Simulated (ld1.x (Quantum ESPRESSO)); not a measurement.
# Np (Z = 93) TM: all-electron and pseudo phase curves

```json
{
 "Element": "neptunium",
 "Generator": "ld1.x (Quantum ESPRESSO) 7.5",
 "Type": "norm-conserving Troullier–Martins (Kleinman–Bylander form)",
 "Functional": "BLYP",
 "Relativity": "scalar-relativistic",
 "Frozen core": "[Xe] 4f14 5d10",
 "Valence charge": "15",
 "Reference configuration": "5f3.5 6s2 6p6 6d1.5 7s2 7p0",
 "Partial waves": "6s (bound): rc 1.95 bohr; 6p (bound): rc 2.95 bohr; 6d (bound): rc 4.00 bohr; 5f (bound): rc 1.15 bohr",
 "Local potential": "all-electron potential smoothed inside 3.80 bohr (lloc = -1)",
 "Core correction": "Bessel-smoothed model core inside 0.85 bohr"
}
```

Occupied shells without a wave of their own: 7s. They enter only through the test configuration that unscreens the potential, and ld1.x also counts them in the model core charge.

The phase is arctan(r·u′/u) with u = r·R(r), unwrapped; energies in Ry, scanned from -6 to 5 Ry. A pole is an energy at which the radial function vanishes at the test radius. The pseudo phase is shifted by a multiple of π to meet the all-electron one at the reference energy, and phase errors are pseudo minus all-electron; the curves can meet again beyond the range given. Levels narrower than the energy grid can be missing from the lists of poles. n/a: not evaluated, since a narrow level or a reset projector energy made the automatic matching unsafe.

```tsv
channel	radius (bohr)	reference energy (Ry)	poles, all-electron	poles, pseudo	unbroken range about the reference energy with phases within 0.05 rad	phase error 1 Ry above the reference energy (rad)
s	4.37	-3.76	0.18, 3.37	0.35, 3.00	below -0.7	+0.000
p	4.37	-1.83	-1.82, 1.00, 4.52	-1.82, 1.11, 4.59	below -0.2	+0.003
d	4.37	-0.18	0.00, 2.37	0.01, 2.52	below 0.8	+0.069
f	4.37	-0.41	1.64, 4.52	1.93	n/a	n/a
```

The potential misses its own reference levels by up to 0.7 eV. ld1.x takes every shell without a wave as core, so the model core holds the 7s electrons as well and exchange and correlation see them twice. This cancels in the reference configuration, but the file is broken for other ones, and its errors say nothing about a proper core correction.

Phases in the p channel:

```json
{"E (Ry)": "-6.00", "all-electron": "1.475", "pseudo": "1.475"}
{"E (Ry)": "-5.74", "all-electron": "1.472", "pseudo": "1.472"}
{"E (Ry)": "-5.48", "all-electron": "1.470", "pseudo": "1.470"}
{"E (Ry)": "-5.22", "all-electron": "1.467", "pseudo": "1.467"}
{"E (Ry)": "-4.96", "all-electron": "1.464", "pseudo": "1.464"}
{"E (Ry)": "-4.70", "all-electron": "1.461", "pseudo": "1.461"}
{"E (Ry)": "-4.44", "all-electron": "1.458", "pseudo": "1.458"}
{"E (Ry)": "-4.18", "all-electron": "1.454", "pseudo": "1.454"}
{"E (Ry)": "-3.92", "all-electron": "1.450", "pseudo": "1.450"}
{"E (Ry)": "-3.66", "all-electron": "1.445", "pseudo": "1.445"}
{"E (Ry)": "-3.40", "all-electron": "1.440", "pseudo": "1.440"}
{"E (Ry)": "-3.14", "all-electron": "1.434", "pseudo": "1.434"}
{"E (Ry)": "-2.88", "all-electron": "1.427", "pseudo": "1.427"}
{"E (Ry)": "-2.62", "all-electron": "1.418", "pseudo": "1.418"}
{"E (Ry)": "-2.36", "all-electron": "1.407", "pseudo": "1.407"}
{"E (Ry)": "-2.10", "all-electron": "1.391", "pseudo": "1.391"}
{"E (Ry)": "-1.84", "all-electron": "0.895", "pseudo": "0.897"}
{"E (Ry)": "-1.58", "all-electron": "-1.758", "pseudo": "-1.758"}
{"E (Ry)": "-1.32", "all-electron": "-1.787", "pseudo": "-1.786"}
{"E (Ry)": "-1.06", "all-electron": "-1.822", "pseudo": "-1.820"}
{"E (Ry)": "-0.80", "all-electron": "-1.873", "pseudo": "-1.870"}
{"E (Ry)": "-0.54", "all-electron": "-1.966", "pseudo": "-1.956"}
{"E (Ry)": "-0.28", "all-electron": "-2.184", "pseudo": "-2.150"}
{"E (Ry)": "-0.02", "all-electron": "-3.006", "pseudo": "-2.817"}
{"E (Ry)": "0.24", "all-electron": "-4.194", "pseudo": "-4.070"}
{"E (Ry)": "0.50", "all-electron": "-4.521", "pseudo": "-4.472"}
{"E (Ry)": "0.76", "all-electron": "-4.646", "pseudo": "-4.614"}
{"E (Ry)": "1.02", "all-electron": "-4.718", "pseudo": "-4.691"}
{"E (Ry)": "1.28", "all-electron": "-4.772", "pseudo": "-4.745"}
{"E (Ry)": "1.54", "all-electron": "-4.825", "pseudo": "-4.793"}
{"E (Ry)": "1.80", "all-electron": "-4.891", "pseudo": "-4.846"}
{"E (Ry)": "2.06", "all-electron": "-4.999", "pseudo": "-4.920"}
{"E (Ry)": "2.32", "all-electron": "-5.265", "pseudo": "-5.059"}
{"E (Ry)": "2.58", "all-electron": "-6.352", "pseudo": "-5.492"}
{"E (Ry)": "2.84", "all-electron": "-7.363", "pseudo": "-6.929"}
{"E (Ry)": "3.10", "all-electron": "-7.608", "pseudo": "-7.501"}
{"E (Ry)": "3.36", "all-electron": "-7.705", "pseudo": "-7.661"}
{"E (Ry)": "3.62", "all-electron": "-7.759", "pseudo": "-7.736"}
{"E (Ry)": "3.88", "all-electron": "-7.795", "pseudo": "-7.780"}
{"E (Ry)": "4.14", "all-electron": "-7.822", "pseudo": "-7.812"}
{"E (Ry)": "4.40", "all-electron": "-7.845", "pseudo": "-7.837"}
{"E (Ry)": "4.66", "all-electron": "-7.864", "pseudo": "-7.859"}
{"E (Ry)": "4.92", "all-electron": "-7.884", "pseudo": "-7.880"}
```

The run behind this took 2.6 s (wall time) on one thread (processor not recorded).
